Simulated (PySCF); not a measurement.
Screening by computed properties: pick the candidate that meets the target.

Species are written as SMILES; each is one conformer at its optimised geometry, gas phase, non-relativistic unless stated; the electronic structure was computed with PySCF and density fitting.

Dipoles, sizes and rotational constants follow the conformer. The torsions of the flexible species, by atom-mapped SMILES:
- `[CH3:1][C:2](=[O:3])[N:4]([CH3:5])[SiH2:6][CH2:7][SiH3:8]`: C1–C2–N4–C5 -1°, C2–N4–Si6–C7 -71°, N4–Si6–C7–Si8 -174°
- `[CH3:1][Si@@H:2]1[Si@H:3]([CH3:4])[SiH2:5][Si@@H:6]1[O:7][SiH3:8]`: Si5–Si6–O7–Si8 -50°
- `[CH:1]#[C:2][Si@:3]1([CH3:4])[CH2:5][C@@H:6]([S:7][CH3:8])[CH2:9]1`: C5–C6–S7–C8 -173°
- `[F:1][C:2]([F:3])([F:4])[P:5]([CH:6]1[CH2:7][CH2:8]1)[C:9]([F:10])([F:11])[F:12]`: F1–C2–P5–C6 41°, C2–P5–C6–C7 164°, C2–P5–C9–F10 -69°
- `[CH2:1]=[C:2]([CH3:3])[Si@@H:4]([OH:5])[SiH2:6][NH:7][CH3:8]`: C1–C2–Si4–O5 -9°, C2–Si4–Si6–N7 -32°, Si4–Si6–N7–C8 177°, H–O5–Si4–C2 67°
- `[OH:1][Si@H:2]([CH2:3][SiH3:4])[O:5][SiH3:6]`: O1–Si2–C3–Si4 -63°, O1–Si2–O5–Si6 148°, H–O1–Si2–C3 65°
- `[CH2:1]=[CH:2][C@@:3]1([C:4]([CH3:5])=[S:6])[SiH2:7][C@@H:8]1[CH3:9]`: C1–C2–C3–C4 134°, C2–C3–C4–C5 -3°

Task: Wanted: HOMO energy below -7.2 eV (PBE0/pcSseg-1) and dipole moment below 2 D (PBE0/pcSseg-1), at GFN2-xTB geometries. Which candidate meets both?
A. `CC(=O)N(C)[SiH2]C[SiH3]`
B. `O[Si@H](C[SiH3])O[SiH3]`
C. `FC(F)(F)P(C1CC1)C(F)(F)F`
D. `C[Si@@H]1[Si@H](C)[SiH2][Si@@H]1O[SiH3]`
E. `N(C)[SiH2][Si@@H](C(C)=C)O`
F. `C([Si@]1(C)C[C@H](C1)SC)#C`

Result: B. Computed values:
```csv
species,HOMO energy,dipole moment
FC(F)(F)P(C1CC1)C(F)(F)F,-8.49 eV,2.96 D
O[Si@H](C[SiH3])O[SiH3],-8.22 eV,1.43 D
CC(=O)N(C)[SiH2]C[SiH3],-7.36 eV,3.77 D
C[Si@@H]1[Si@H](C)[SiH2][Si@@H]1O[SiH3],-6.94 eV,1.19 D
N(C)[SiH2][Si@@H](C(C)=C)O,-6.66 eV,2.50 D
C([Si@]1(C)C[C@H](C1)SC)#C,-6.13 eV,1.72 D
```

Task: Wanted: smallest rotational constant above 0.8 GHz (GFN2-xTB) and HOMO–LUMO gap above 8 eV (PBE0/pcSseg-1), at GFN2-xTB geometries. Which candidate meets both?
A. `C=C(C)[Si@@H](O)[SiH2]NC`
B. `CC(=O)N(C)[SiH2]C[SiH3]`
C. `C=C[C@@]1(C(C)=S)[SiH2][C@@H]1C`
D. `C#C[Si@]1(C)C[C@@H](SC)C1`
E. `O[Si@H](C[SiH3])O[SiH3]`

Result: E. Computed values:
```csv
species,smallest rotational constant,HOMO–LUMO gap
C#C[Si@]1(C)C[C@@H](SC)C1,0.536 GHz,6.01 eV
CC(=O)N(C)[SiH2]C[SiH3],0.604 GHz,7.69 eV
C=C(C)[Si@@H](O)[SiH2]NC,0.722 GHz,6.34 eV
C=C[C@@]1(C(C)=S)[SiH2][C@@H]1C,0.838 GHz,4.08 eV
O[Si@H](C[SiH3])O[SiH3],0.905 GHz,8.39 eV
```

Time and hardware: 7 timed runs behind this (PBE0/pcSseg-1 NMR shielding; inputs of 16 to 22 atoms) took 18 s to 2.6 min of wall time each (median 84 s), on one thread of various AMD EPYC, Arm Neoverse and Intel Xeon processors (where recorded). Some hosts were shared, so the times are rough.
